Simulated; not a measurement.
**(HSiO1.5)12 cage, 6-membered prism (charge 0, multiplicity 1)**

These are PBE-D3(BJ)/def2-SVP values and carry that method's errors.

- HOMO = -7.30 eV
- dipole moment = 0.01 D
- LUMO = -0.18 eV
- HOMO–LUMO gap = 7.12 eV
- vertical ionisation energy (Delta-SCF) = 8.99 eV
- total energy = -131477.00 eV

Bond lengths (Å): Si1–O13 1.653, Si1–O14 1.666, Si1–O15 1.662, Si1–H31 1.484, Si2–O13 1.659, Si2–O16 1.658, Si2–O17 1.662, Si2–H32 1.482, Si3–O16 1.652, Si3–O18 1.666, Si3–O19 1.665, Si3–H33 1.485, Si4–O18 1.666, Si4–O20 1.653, Si4–O21 1.662, Si4–H34 1.484, Si5–O20 1.659, Si5–O22 1.658, Si5–O23 1.662, Si5–H35 1.482, Si6–O14 1.666, Si6–O22 1.652, Si6–O24 1.665, Si6–H36 1.485, Si7–O15 1.662, Si7–O25 1.658, Si7–O26 1.658, Si7–H37 1.481, Si8–O17 1.662, Si8–O25 1.653, Si8–O27 1.665, Si8–H38 1.484, Si9–O19 1.665, Si9–O27 1.665, Si9–O28 1.652, Si9–H39 1.485, Si10–O21 1.662, Si10–O28 1.658, Si10–O29 1.658, Si10–H40 1.481, Si11–O23 1.662, Si11–O29 1.653, Si11–O30 1.665, Si11–H41 1.484, Si12–O24 1.665, Si12–O26 1.652, Si12–O30 1.665, Si12–H42 1.485. Angles (°): O13–Si1–O14 108.6, O13–Si1–O15 110.7, O13–Si1–H31 108.5, O14–Si1–O15 109.2, O14–Si1–H31 111.5, O15–Si1–H31 108.3, O13–Si2–O16 109.4, O13–Si2–O17 110.4, O13–Si2–H32 108.4, O16–Si2–O17 110.5, O16–Si2–H32 109.3, O17–Si2–H32 108.8, O16–Si3–O18 108.4, O16–Si3–O19 110.9, O16–Si3–H33 109.1, O18–Si3–O19 109.3, O18–Si3–H33 111.1, O19–Si3–H33 108.2, O18–Si4–O20 108.6, O18–Si4–O21 109.2, O18–Si4–H34 111.5, O20–Si4–O21 110.7, O20–Si4–H34 108.5, O21–Si4–H34 108.3, O20–Si5–O22 109.4, O20–Si5–O23 110.4, O20–Si5–H35 108.4, O22–Si5–O23 110.5, O22–Si5–H35 109.3, O23–Si5–H35 108.8, O14–Si6–O22 108.4, O14–Si6–O24 109.3, O14–Si6–H36 111.1, O22–Si6–O24 110.9, O22–Si6–H36 109.1, O24–Si6–H36 108.2, O15–Si7–O25 110.4, O15–Si7–O26 110.5, O15–Si7–H37 108.8, O25–Si7–O26 109.4, O25–Si7–H37 108.5, O26–Si7–H37 109.3, O17–Si8–O25 110.6, O17–Si8–O27 109.2, O17–Si8–H38 108.4, O25–Si8–O27 108.6, O25–Si8–H38 108.6, O27–Si8–H38 111.5, O19–Si9–O27 109.3, O19–Si9–O28 110.9, O19–Si9–H39 108.2, O27–Si9–O28 108.3, O27–Si9–H39 111.1, O28–Si9–H39 109.1, O21–Si10–O28 110.5, O21–Si10–O29 110.4, O21–Si10–H40 108.8, O28–Si10–O29 109.4, O28–Si10–H40 109.3, O29–Si10–H40 108.5, O23–Si11–O29 110.6, O23–Si11–O30 109.2, O23–Si11–H41 108.4, O29–Si11–O30 108.6, O29–Si11–H41 108.6, O30–Si11–H41 111.5, O24–Si12–O26 110.9, O24–Si12–O30 109.3, O24–Si12–H42 108.1, O26–Si12–O30 108.3, O26–Si12–H42 109.1, O30–Si12–H42 111.1, Si1–O13–Si2 147.7, Si1–O14–Si6 137.3, Si1–O15–Si7 146.3, Si2–O16–Si3 151.7, Si2–O17–Si8 146.3, Si3–O18–Si4 137.2, Si3–O19–Si9 140.0, Si4–O20–Si5 147.8, Si4–O21–Si10 146.3, Si5–O22–Si6 151.7, Si5–O23–Si11 146.4, Si6–O24–Si12 140.0, Si7–O25–Si8 148.6, Si7–O26–Si12 151.3, Si8–O27–Si9 138.2, Si9–O28–Si10 151.2, Si10–O29–Si11 148.7, Si11–O30–Si12 138.2.
Charge 0, spin multiplicity 1.
